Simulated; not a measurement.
The structure below was handed to an optimiser as a first guess. H5O2Si2 (charge -1), drawn as O[SiH-][SiH2]O.

```xyz
9

Si     1.1407    -0.5860    -0.5732
Si    -1.0164    -0.3621    -0.0348
O     -1.6666     1.0132    -0.8291
O      1.9985     0.8242    -0.1034
H      1.6998    -1.7572     0.1184
H     -1.7520    -1.5640    -0.4545
H     -1.1411    -0.1947     1.4210
H     -1.1886     1.7825    -0.4285
H      1.9258     0.8440     0.8841
```
Charge -1, spin multiplicity 1.

Q: Describe the outcome of relaxing it with PBE0/def2-TZVPD, restricted as run.

A: After 19 energy evaluations the energy has fallen by 0.84 eV and the intended bonds are there. The end point (C1): minimum.

Final geometry:
```xyz
9

Si     1.2493    -0.2513    -0.8203
Si    -0.9331    -0.2415     0.1077
O     -1.8293     1.0611    -0.5135
O      2.1868     0.7534     0.2471
H      1.5257    -1.6640    -0.2559
H     -1.6971    -1.4953    -0.2646
H     -1.2033    -0.1192     1.5949
H     -1.3512     1.4208    -1.2661
H      2.0523     0.5360     1.1708
```

Another start of this set ends 1.74 eV lower at this level ([O-][SiH2]O[SiH3]; Cs). Bonds are judged by distance (1.2 times the sum of covalent radii, 1.32 for bridging hydrogen, 1.5 where pieces are held stiffly; atoms across a flat four-ring of two O, N, S or halogen bridges, and doubly bridged s-block atoms, are not joined).
